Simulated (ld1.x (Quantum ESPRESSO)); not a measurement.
## Logarithmic derivatives: einsteinium (Es), TM

einsteinium (Es), norm-conserving Troullier–Martins (Kleinman–Bylander form), made with ld1.x (Quantum ESPRESSO) 7.5 (PW91, scalar-relativistic). Core [Xe] 4f14 5d10, reference 5f10 6s2 6p6 6d1 7s2 7p0. Waves: 6s (bound): rc 1.45 bohr; 6p (bound): rc 1.65 bohr; 5f (bound): rc 1.30 bohr; 6d (bound): rc 2.35 bohr. Local part: the d channel. Core correction: a·sin(br)/r model core inside 0.85 bohr.

Occupied shells without a wave of their own: 7s. They enter only through the test configuration that unscreens the potential, and ld1.x also counts them in the model core charge.

The phase is arctan(r·u′/u) with u = r·R(r), unwrapped; energies in Ry, scanned from -7 to 5 Ry. A pole is an energy at which the radial function vanishes at the test radius. The pseudo phase is shifted by a multiple of π to meet the all-electron one at the reference energy, and phase errors are pseudo minus all-electron; the curves can meet again beyond the range given. Levels narrower than the energy grid can be missing from the lists of poles.

Task: For each channel, where are the poles, and over which energies does the pseudopotential scatter like the atom?

Result:

```json
{"channel": "s", "radius (bohr)": "2.55", "reference energy (Ry)": "-4.58", "poles, all-electron": "-4.48, 3.92", "poles, pseudo": "-4.48, 1.72", "unbroken range about the reference energy with phases within 0.05 rad": "below -1.0", "phase error 1 Ry above the reference energy (rad)": "-0.001"}
{"channel": "p", "radius (bohr)": "2.55", "reference energy (Ry)": "-2.04", "poles, all-electron": "-1.61", "poles, pseudo": "-1.61", "unbroken range about the reference energy with phases within 0.05 rad": "below 1.1", "phase error 1 Ry above the reference energy (rad)": "-0.002"}
{"channel": "d", "radius (bohr)": "2.55", "reference energy (Ry)": "-0.13", "poles, all-electron": "1.53", "poles, pseudo": "1.50", "unbroken range about the reference energy with phases within 0.05 rad": "below 3.7", "phase error 1 Ry above the reference energy (rad)": "-0.002"}
{"channel": "f", "radius (bohr)": "2.55", "reference energy (Ry)": "-0.67", "poles, all-electron": "-0.56", "poles, pseudo": "-0.56", "unbroken range about the reference energy with phases within 0.05 rad": "below 1.4", "phase error 1 Ry above the reference energy (rad)": "+0.009"}
```

The potential misses its own reference levels by up to 0.7 eV. ld1.x takes every shell without a wave as core, so the model core holds the 7s electrons as well and exchange and correlation see them twice. This cancels in the reference configuration, but the file is broken for other ones, and its errors say nothing about a proper core correction.

Phases in the s channel:

```tsv
E (Ry)	all-electron	pseudo
-7.00	1.399	1.399
-6.48	1.387	1.387
-5.96	1.371	1.371
-5.44	1.342	1.342
-4.92	1.231	1.230
-4.40	-1.631	-1.631
-3.88	-1.741	-1.742
-3.36	-1.780	-1.782
-2.84	-1.814	-1.817
-2.32	-1.854	-1.859
-1.80	-1.907	-1.918
-1.28	-1.989	-2.015
-0.76	-2.135	-2.216
-0.24	-2.452	-2.793
0.28	-3.209	-3.921
0.80	-4.002	-4.421
1.32	-4.343	-4.617
1.84	-4.497	-4.738
2.36	-4.583	-4.860
2.88	-4.639	-5.078
3.40	-4.680	-6.016
3.92	-4.712	-7.341
4.44	-4.741	-7.612
4.96	-4.767	-7.712
```

The run behind this took 3.2 s of wall time on one thread (processor not recorded).
